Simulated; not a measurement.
A set of 12 reactions (isomerisation), with CCSD(T)/CBS values in kJ/mol:

| reaction | ΔE |
| --- | --- |
| `CCC(N)F` → `NCCCF` | 53.2 |
| `N#C[SiH2]CF` → `FC1C=N[SiH2]1` | 80.4 |
| `FB1NCO1` → `C=NB(O)F` | -31.7 |
| `O=C1CC1(F)F` → `C=C1OC1(F)F` | -21.9 |
| `C[SiH]1CO1` → `OC1C[SiH2]1` | 140.6 |
| `N/C(F)=C/[SiH3]` → `C[Si]1(F)CN1` | -209.2 |
| `C=C(N)CF` → `CC(F)C=N` | -6.6 |
| `NC1C=C1` → `C1=NCC1` | -104.2 |
| `COCS[SiH3]` → `OCSC[SiH3]` | 21.4 |
| `NC(O)N[SiH3]` → `NC(N)(O)[SiH3]` | 77.8 |
| `N=C([SeH])[SiH2]Cl` → `[SiH3]NC(Cl)=[Se]` | 50.3 |
| `FCC#CCF` → `CC#CC(F)F` | -47.3 |

Isolated molecules relaxed with PBE0-D4/def2-TZVP; ΔE leaves out vibrations. CCSD(T)/CBS is the MP2 limit (def2-TZVPP, def2-QZVPP) plus CCSD(T) − MP2 in def2-TZVPP, frozen cores. Functionals use def2-TZVPP. B3LYP here is the variant with VWN-RPA as its local correlation; programs differ in this. For Se outer-core shells are correlated without core-valence functions, which leaves a few kJ/mol of doubt a bond. Scalar relativity is left out up to krypton. Each species was taken in one conformer, which may not be the lowest.

Give the mean, mean absolute and largest difference (level minus CCSD(T)/CBS, kJ/mol) for: r2SCAN-D4, PBE0-D4, B3LYP-D4, ωB97X-V, ωB97M-V, B2PLYP, r2SCAN, PBE0, HF/def2-TZVPP, SCS-MP2/def2-TZVPP, CCSD/def2-TZVPP, HF/def2-QZVPP, HF/CBS(def2), CCSD/CBS(def2). (Estimate.)

The calculation gave: 
```tsv
level	mean	mean absolute	largest
r2SCAN-D4	0.8	6.0	13.2
PBE0-D4	-0.1	7.3	-25.3
B3LYP-D4	2.4	5.2	23.0
ωB97X-V	1.4	4.8	-12.1
ωB97M-V	0.8	2.8	-8.5
B2PLYP	2.2	4.5	12.9
r2SCAN	0.8	6.0	13.3
PBE0	0.2	6.9	-23.9
HF/def2-TZVPP	6.7	12.0	31.8
SCS-MP2/def2-TZVPP	2.0	4.4	17.5
CCSD/def2-TZVPP	1.7	4.0	8.1
HF/def2-QZVPP	6.5	11.7	28.8
HF/CBS(def2)	6.4	11.6	28.4
CCSD/CBS(def2)	1.0	1.6	4.7
```

The largest T1 diagnostic in the set is 0.016, for `[SiH3]NC(Cl)=[Se]` (customary mark 0.02).

CCSD(T)/CBS is a level of theory with its own doubt, and the functionals carry their triple-zeta basis error, so these figures describe this set and don't rank the functionals.

Wall times of runs on species here (8 to 13 atoms): PBE0-D4/def2-TZVPP single point (24 runs), 1.1 to 5.5 s each; r2SCAN-D4/def2-TZVPP single point (24 runs), 1.9 to 7.5 s each; B97M-V/def2-TZVPP single point (14 runs), 3.2 to 14 s each; wB97M-V/def2-TZVPP single point (24 runs), 3.8 to 19 s each; PBE0-D4/def2-TZVP relaxation (24 runs), 11 to 64 s each; CCSD(T)/def2-TZVPP single point (24 runs), 28 s to 4.8 min each. They ran on 2 to 4 threads of various AMD EPYC, Arm Neoverse and Intel Xeon processors (where recorded). Some hosts were shared, and the program was a development build.
